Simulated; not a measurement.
[OsCp(C5H4Cl)]+ (C₁₀H₉ClOs⁺), relaxed as a doublet with UKS PBE-D4/def2-SVP, starting from the GFN2-xTB geometry. Force threshold 0.03 eV/Å.

In the def2 sets Os takes a core potential; there is no spin–orbit coupling.

Start:

```xyz
21

Os    0.011   -0.046    0.002
C     1.188   -0.242    1.924
C     0.257   -1.319    1.874
C    -1.054   -0.763    1.865
C    -0.934    0.656    1.927
C     0.451    0.978    1.962
H     2.255   -0.338    2.062
H     0.498   -2.369    1.960
H    -1.975   -1.322    1.950
H    -1.748    1.352    2.063
H     0.868    1.960    2.130
C    -0.267    1.257   -1.908
Cl   -0.681    2.904   -2.052
C    -1.180    0.158   -1.912
C    -0.416   -1.045   -1.939
C     0.965   -0.694   -1.900
C     1.059    0.728   -1.850
H    -2.247    0.239   -2.057
H    -0.812   -2.034   -2.117
H     1.795   -1.370   -2.045
H     1.964    1.309   -1.939
```

```tsv
step	energy (eV)	largest force component (eV/Å)	SCF passes
1	-25472.7675	0.664	33
2	-25473.0431	0.577	38
3	-25473.0978	0.354	39
4	-25473.1552	0.492	39
5	-25473.1783	0.197	30
6	-25473.1856	0.072	31
7	-25473.1861	0.041	32
8	-25473.1864	0.017	26
```

Force components are those of the run's own axes.

End:

```
atom    x (Å)    y (Å)    z (Å)
 Os1  -0.0474   0.1801   0.0070
  C2   1.2098  -0.2308   1.8067
  C3   0.2501  -1.2967   1.6235
  C4  -1.0817  -0.7515   1.7590
  C5  -0.9465   0.6555   1.9877
  C6   0.4724   0.9795   2.0157
  H7   2.3021  -0.3292   1.7868
  H8   0.4932  -2.3501   1.4330
  H9  -2.0228  -1.3113   1.6956
 H10  -1.7756   1.3636   2.1179
 H11   0.9082   1.9740   2.1783
 C12  -0.2582   1.2114  -1.9706
Cl13  -0.6869   2.8654  -2.0234
 C14  -1.2023   0.1200  -1.8921
 C15  -0.4170  -1.0805  -1.7622
 C16   0.9840  -0.7163  -1.7206
 C17   1.0917   0.7166  -1.8246
 H18  -2.2913   0.1973  -1.9908
 H19  -0.8198  -2.1005  -1.7202
 H20   1.8291  -1.4119  -1.6420
 H21   2.0090   1.3153  -1.8647
```

By distances, no bond broke or formed. The bond that changes most is Os1–C12, from 2.33 to 2.24 Å (atoms count from 1).

No frequencies were taken in this run, so the end may be a saddle point.

Hardware: 2 threads of AMD EPYC 7R13 on a shared host and a share (18 GiB) of an NVIDIA H100 80GB HBM3. Wall time 36 s, peak host memory 0.9 GiB.
